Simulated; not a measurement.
Reaction (substitution at a C–C bond): `FCC#CC(F)(F)F` + `N[SiH](O)F` → `N[SiH](F)OCF` + `C#CC(F)(F)F`

Isolated molecules relaxed with PBE0-D4/def2-TZVP; ΔE leaves out vibrations. CCSD(T)/CBS adds triple-zeta CCSD(T) − MP2 to the extrapolated MP2 energy (def2 sets, frozen cores). This one scheme is used for every species. Functionals use def2-TZVPP. Each species was taken in one conformer, which may not be the lowest.

(1) Is it downhill or uphill in electronic energy at CCSD(T)/CBS, and by how much? (Best estimate.)

(2) What do these levels give: r2SCAN-D4, B2PLYP, PBE, HF/def2-TZVPP, SCS-MP2/def2-TZVPP, MP2/CBS(def2)? (Best estimate.)

Largest T1 diagnostic among the species: 0.013.

## Answers

(1) Computed: Uphill: ΔE = +25.2 kJ/mol.

(2) Computed: r2SCAN-D4 27.2, B2PLYP 26.6, PBE 33.0, HF/def2-TZVPP 17.4, SCS-MP2/def2-TZVPP 25.8, MP2/CBS(def2) 30.6 kJ/mol.

In def2-TZVPP, CCSD(T) changes the Hartree–Fock value by +6.6 kJ/mol (the triples alone add +0.4 kJ/mol) and MP2 changes it by +12.0 kJ/mol.

Wall times of runs on species here: CCSD(T)/def2-TZVPP single point (4 runs), 3.2 s to 5.3 min each. They ran on 2 to 4 threads of various AMD EPYC, Arm Neoverse and Intel Xeon processors, plus one NVIDIA H100 GPU for one of the runs. Shared hosts and GPUs; development build.
